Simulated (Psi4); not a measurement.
Br₃Ge, charge +1, singlet, at a GFN2-xTB geometry (a state made from the parent by changing its charge). Base run: SVWN/def2-SV(P) (Psi4 1.11).

The Psi4 input:
```
memory 2 GB

molecule mol {
1 1
Br    2.153815   -0.766569    0.034889
Ge    0.000000    0.000000    0.000000
Br   -1.741042   -1.482068   -0.003046
Br   -0.412773    2.248637   -0.031842
}

set {
  basis def2-sv(p)
  reference rks
}

energy('svwn')
print_variables()
```

Each row names what was changed in the base input (with any setting that the change needs).

```
change                        ΔE vs base (kcal/mol)  <S^2>  SCF cycles        outcome
----------------------------  ---------------------  -----  ----------  -------------
base                                          0.000  0.000           9      converged
reference = unrestricted                      0.000  0.000           9      converged
charge = 1; multiplicity = 3                      …      …          13      converged
charge = 1; multiplicity = 5                      -      -           -  not converged
charge = 2; multiplicity = 4                      -      -           -  not converged
charge = 3; multiplicity = 1                      -      -           -  not converged
charge = 2; multiplicity = 2                  373.2  0.751          14      converged
charge = 0; multiplicity = 2                 -185.0  0.751           9      converged
```

**Question.** Complete the blanks.

**Answer.** 
- charge = 1; multiplicity = 3, ΔE vs base (kcal/mol): 60.37
- charge = 1; multiplicity = 3, <S^2>: 2.001

Open shells are given as the SCF converged; they aren't shown to be the lowest states, and a large step between rows can be another state.

All states are at the same geometry, so the differences are vertical. Another spin state of an ion may lie lower. Anions depend strongly on diffuse functions, and one that lies above the neutral species isn't bound at this level. A row whose <S^2> is well above S(S+1) is a mixture of spin states.
